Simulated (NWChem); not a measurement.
```json
[
 {"": "A", "SMILES": "BrB(O)N", "formula": "BNH3OBr", "geometry optimised at": "PBE-D3(BJ)/def2-SVP"},
 {"": "B", "SMILES": "ClB(C)I", "formula": "CH3BClI", "geometry optimised at": "PBE0/def2-SVP"},
 {"": "C", "SMILES": "[SH][In]([Cl])[Cl]", "formula": "InHSCl2", "geometry optimised at": "PBE0/def2-SVP"},
 {"": "D", "SMILES": "N[SiH2]Cl", "formula": "SiNH4Cl", "geometry optimised at": "B3LYP/6-31G* (spherical d)"}
]
```

**Question.** Rank by lowest singlet excitation energy, lowest first, as NWChem gives it at BHandHLYP/def2-SVP, full TDDFT; def2 core potentials past Kr. Flexible species stand in one conformer each, which need not be the lowest.

**Answer.** C (4.66 eV), B (5.22 eV), D (7.63 eV), A (8.19 eV)
